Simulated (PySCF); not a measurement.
Computed spectra and the visible range. Vertical TDDFT excitations of isolated species (PySCF; the level stands beside each; core orbitals frozen in the response), one conformer each, no solvent.

1. `O=CC(=O)[SiH2][SiH2]P`
2. `CCCC#N`
3. `C#CCNC`
4. `C[SiH2]SC[Si@@H](F)[SiH3]`
5. `C#Cc1ncc(C)n1[SiH3]`
6. `[H]/N=C\CC(=O)C=C`
7. `O=C=PCCP`

Problem. For which of them does the calculation put a singlet between 380 and 750 nm?

Solution. 1 and 7.

1. (B3LYP/def2-SVPD on a GFN2-xTB geometry) 592 nm (f 0.019); 370 nm (f 0.074); 309 nm (f 0.009); 280 nm (f 0.006); 256 nm (f 0.002). S1 lies in the visible range (380 to 750 nm), at 592 nm, f = 0.019; light of that wavelength is yellow to orange, and its complementary colour is blue to green-blue; a Tamm–Dancoff triplet lies at 413 nm, without intensity as long as spin–orbit coupling is left out.
2. (CAM-B3LYP/def2-SVPD on a GFN2-xTB geometry) 158 nm (f 0.000); 152 nm (f 0.006); 151 nm (f 0.002); 139 nm (f 0.004); 138 nm (f 0.018).
3. (CAM-B3LYP/def2-SVPD on a GFN2-xTB geometry) 199 nm (f 0.014); 190 nm (f 0.001); 182 nm (f 0.005); 179 nm (f 0.005); 172 nm (f 0.032).
4. (CAM-B3LYP/def2-SVPD on a GFN2-xTB geometry) 228 nm (f 0.005); 212 nm (f 0.004); 197 nm (f 0.008); 187 nm (f 0.011); 178 nm (f 0.007).
5. (CAM-B3LYP/def2-SVPD on a GFN2-xTB geometry) 241 nm (f 0.352); 223 nm (f 0.001); 211 nm (f 0.000); 210 nm (f 0.005); 204 nm (f 0.000).
6. (CAM-B3LYP/def2-SVPD on a GFN2-xTB geometry) 330 nm (f 0.003); 249 nm (f 0.005); 208 nm (f 0.276); 204 nm (f 0.018); 177 nm (f 0.010).
7. (CAM-B3LYP/def2-SVPD on a GFN2-xTB geometry) 464 nm (f 0.002); 268 nm (f 0.015); 228 nm (f 0.132); 215 nm (f 0.019); 206 nm (f 0.019). S1 lies in the visible range (380 to 750 nm), at 464 nm, f = 0.0025; light of that wavelength is blue, and its complementary colour is yellow; a Tamm–Dancoff triplet lies at 530 nm, without intensity as long as spin–orbit coupling is left out.

Wall time of the runs: TDDFT CAM-B3LYP/def2-SVPD (6 runs, 12 to 18 atoms), 14 s to 2.1 min each; TDDFT B3LYP/def2-SVPD (14 atoms), 36 s. They ran on one thread of Arm Neoverse N1 or Arm Neoverse V1 (where recorded). This isn't a like-for-like benchmark. Some hosts were shared with other jobs, which can slow a run.
